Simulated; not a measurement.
Reactions of CH₅NSeSi, SMILES `[SiH3]N=C[SeH]`.

Computed with an electronic-structure code on PBE0-D4/def2-TZVP structures; ΔE is electronic, products minus reactants. CCSD(T)/CBS adds triple-zeta CCSD(T) − MP2 to the extrapolated MP2 energy (def2 sets, frozen cores). Double bonds are as drawn, so ΔE can hold a change between cis and trans. Functionals use def2-TZVPP. Elements past krypton have def2 core potentials. For Ge, In, Se outer-core shells are correlated without core-valence functions, which leaves a few kJ/mol of doubt a bond. Scalar relativity is left out up to krypton. Each species was taken in one conformer, which may not be the lowest. Close contacts that the SMILES don't draw, and that count in the energies: Al···F 2.01 Å in `FC[Se][AlH2]`.

```
                                                                          reaction  CCSD/CBS(def2) (kcal/mol)  r2SCAN-D4 (kcal/mol)  CCSD(T)/CBS(def2) (kcal/mol)
       `[SiH3]/N=C\[SeH]` + `C=C(C)[SiH2]F` → `C=C([SeH])[SiH2]F` + `C/C=N\[SiH3]`                        1.1                   3.3                           1.5
     `[SiH3]/N=C\[SeH]` + `[BH2][GeH2][CH3]` → `[BH2][GeH2][SiH3]` + `C/N=C/[SeH]`                       15.1                  14.4                          15.2
       `[SiH3]/N=C\[SeH]` + `N[SiH2]C(=O)O` → `N[SiH2]C(=O)[SeH]` + `O/C=N/[SiH3]`                        0.0                  -1.5                          -0.3
           `[SiH3]/N=C\[SeH]` + `CO[SiH](C)O` → `C[SiH](O)O[SiH3]` + `C/N=C/[SeH]`                      -24.9                 -22.2                         -24.2
       `[SiH3]/N=C\[SeH]` + `FC[Se][AlH2]` → `FC[Se][SiH3]` + `[AlH2]/[N]=C\[SeH]`                        4.3                   2.7                           4.7
             `[SiH3]/N=C\[SeH]` + `C[SiH]1BS1` → `[SeH][SiH]1BS1` + `C/C=N\[SiH3]`                      -14.0                 -11.1                         -13.2
`[SiH3]/N=C\[SeH]` + `[SH][In]([Cl])[Cl]` → `[Cl][In]([Cl])[SeH]` + `[SiH3]/N=C\S`                       -5.5                  -5.5                          -5.4
`[SiH3]/N=C\[SeH]` + `[OH][Al]([SH])[Cl]` → `[SiH3][O][Al]([SH])[Cl]` + `N=C[SeH]`                      -16.0                 -13.2                         -14.9
   `[SiH3]/N=C\[SeH]` + `NC(=S)[O][AlH2]` → `NC(=S)[SeH]` + `[AlH2][O]/C=N\[SiH3]`                       -3.0                  -2.4                          -3.3
```

Largest T1 diagnostic: 0.017, for `NC(=S)[O][AlH2]`.

Wall times of runs on species here (5 to 13 atoms): PBE0-D4/def2-TZVPP single point (26 runs), 1.4 to 13 s each on 2 to 4 threads, plus one NVIDIA H100 GPU for 2 of the runs; r2SCAN-D4/def2-TZVPP single point (26 runs), 1.8 to 18 s each on 2 to 4 threads, plus one NVIDIA H100 GPU for 2 of the runs; PBE0-D4/def2-TZVP relaxation (26 runs), 11 to 97 s each on 2 to 4 threads, plus one NVIDIA H100 GPU for 2 of the runs; CCSD(T)/def2-TZVPP single point (26 runs), 6.5 s to 4.3 min each on 2 to 4 threads, plus one NVIDIA H100 GPU for 2 of the runs; PBE0-D4/def2-TZVP vibrational analysis (14 runs), 45 s to 3 min each on 2 to 4 threads. They ran on various AMD EPYC, Arm Neoverse and Intel Xeon processors (where recorded). Some hosts and some GPUs were shared, and the program was a development build.
